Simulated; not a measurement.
The numbers below are computed, except where a source is named.
Ionisation ladder of samarium, from Sm44+ to Sm61+. Each ion is in the ground configuration listed by NIST, and IE = E(next ion) - E(this ion), with E = 0 for the bare nucleus. Level of theory: Dirac Kohn-Sham, PBE, spin-unpolarised, spherical densities, point nucleus; open shells are shared between the two j in proportion to 2j + 1 (a radial shooting solver on a logarithmic mesh with Libxc functionals).

species  configuration  E (hartree)  IE, Delta-SCF (eV)  IE, NIST (eV)    kind  error (eV)
Sm44+             [Ar]   -8726.5846              3727.0           3669  theory       +58.0
Sm45+     [Ne] 3s2 3p5   -8589.6189              3828.0           3766  theory       +62.0
Sm46+     [Ne] 3s2 3p4   -8448.9431              3929.5           3873  theory       +56.5
Sm47+     [Ne] 3s2 3p3   -8304.5380              4031.4           3971  theory       +60.4
Sm48+     [Ne] 3s2 3p2   -8156.3885              4133.5           4227  theory       -93.5
Sm49+     [Ne] 3s2 3p1   -8004.4854              4235.7           4337  theory      -101.3
Sm50+         [Ne] 3s2   -7848.8281              4566.7           4548  theory       +18.7
Sm51+         [Ne] 3s1   -7681.0034              4664.7           4655  theory        +9.7
Sm52+             [Ne]   -7509.5803             10725.4          10494  theory      +231.4
Sm53+     [He] 2s2 2p5   -7115.4297             11006.8          10762  theory      +244.8
Sm54+     [He] 2s2 2p4   -6710.9362             11290.2          11060  theory      +230.2
Sm55+     [He] 2s2 2p3   -6296.0290             11575.1          11337  theory      +238.1
Sm56+     [He] 2s2 2p2   -5870.6507             11861.1          12264  theory      -402.9
Sm57+     [He] 2s2 2p1   -5434.7638             12147.3          12588  theory      -440.7
Sm58+         [He] 2s2   -4988.3604             13038.1          12992  theory       +46.1
Sm59+         [He] 2s1   -4509.2190             13273.8        13262.9  theory       +11.0
Sm60+             [He]   -4021.4157               54238        53986.1  theory      +252.2
Sm61+              1s1   -2028.1926               55190        55214.3  theory       -24.4

Reference values: NIST Atomic Spectra Database (exp. = measured, semi-emp. = semi-empirical, theory = theoretical value adopted there). The ionisation energy per charge of the ion left behind rises most, in proportion, at Sm60+ ([He]), from 221.23 to 889.15 eV. Spin polarisation and multiplet splitting are left out, so open shells lie too high by an amount that depends on their filling. Sharing an open shell by 2j + 1 raises it above the true ground level by a part of the spin-orbit splitting, which enters the differences from NIST. Nuclear size, the Breit interaction and QED, all absent here, shift the 1s and 2s values of heavy ions.

Beside tabulated values, note that spin-unpolarised runs miss the spin-polarisation part of the exchange energy of open shells.

Time and hardware: 18 timed runs behind this needed 0.02 to 0.08 s of wall time each (median 0.06 s), on one thread (processor not recorded).
